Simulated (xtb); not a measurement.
ISn, doublet, from a rough starting geometry (GFN-xTB shapes and energies of metal compounds can be far from the true ones) (the spin is typed, not shown lowest).

Here is a job for xtb.
```
$ xtb mol.xyz --gfn 2 --uhf 1 --opt vtight --json

# file mol.xyz
2

Sn    -0.88534807    -0.69954022    -0.76019392
I      0.83998943     0.70489952     0.75016940
```

Q: What total energy at the end of the optimisation does GFN2-xTB (xtb) give?

A: -5.9574 Eh

Q: Estimate the dipole moment that GFN2-xTB returns for this input.

A: 6.77 D
